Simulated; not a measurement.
Values are calculated unless marked as measured or tabulated.
Problem. Coulomb parameter of the 5d shell of the gold ion Au2+ in the model configuration [Xe] 4f14 5d7 6p2, as a second difference U = [E(n + 0.5) + E(n - 0.5) - 2 E(n)] / (0.5)^2 with all orbitals relaxed. "Bare": the charge of the atom changes with n. "Screened": the 6p shell takes up the change at fixed total charge, which measures U(5d,5d) + U(6p,6p) - 2 U(5d,6p). Level of theory: Dirac Kohn-Sham, BLYP, spin-unpolarised, spherical densities, finite nucleus; open shells are shared between the two j in proportion to 2j + 1; Fermi nuclear charge, rms radius 5.4371 fm (a radial shooting solver on a logarithmic mesh with Libxc functionals). Estimate both.

Solution. U(bare) = 13.012 eV, U(screened by 6p) = 2.624 eV.

Timing: 5 timed runs behind this took 0.25 to 0.28 s of wall time each (median 0.25 s), on one thread (processor not recorded).
